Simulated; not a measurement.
Q: These are the eigenvalues of the occupied orbitals of an atom or ion with whole-number occupations (eV). Calculated with a radial shooting solver on a logarithmic mesh with Libxc functionals: scalar-relativistic Kohn-Sham, LDA (Slater exchange, VWN5 correlation), spin-polarised, spherical densities, finite nucleus; Fermi nuclear charge, rms radius of each element as measured or else 0.836 A^(1/3) + 0.57 fm.

orbital  eigenvalue
1s down   -165676.6
1s up     -165676.6
2s up     -32916.82
2s down   -32916.81
2p up     -25692.24
2p down   -25692.23
3s up     -8746.981
3s down   -8746.775
3p up     -6801.692
3p down   -6801.470
3d up     -5475.018
3d down   -5474.834
4s up     -2480.357
4s down   -2480.204
4p up     -1848.982
4p down   -1848.840
4d up     -1343.762
4d down   -1343.605
4f up     -852.9035
4f down   -852.6889
5s up     -673.1137
5s down   -672.5397
5p up     -465.7002
5p down   -465.0156
5d up     -286.5228
5d down   -285.7924
6s up     -180.3936
6s down   -179.8605
6p up     -126.3918
6p down   -126.0250
5f up     -121.4975
5f down   -120.8095

Which element is it, and in what charge state? The configuration may be excited. Open shells, if any, are filled with parallel spins first.

A: Z = 106, seaborgium, charge +7: Sg7+ in [Rn] 5f13. The list shows which subshells hold electrons but not how many an open one holds; the 1s level, -6088.5 hartree, gives Z - s = 110.3 by -(Z - s)^2/2, which with screening and relativity narrows Z to a few neighbours, and the depths of the outer levels then fix element, charge and occupations together.

Run time: the calculation behind this took 0.45 s of wall time on one thread (processor not recorded).
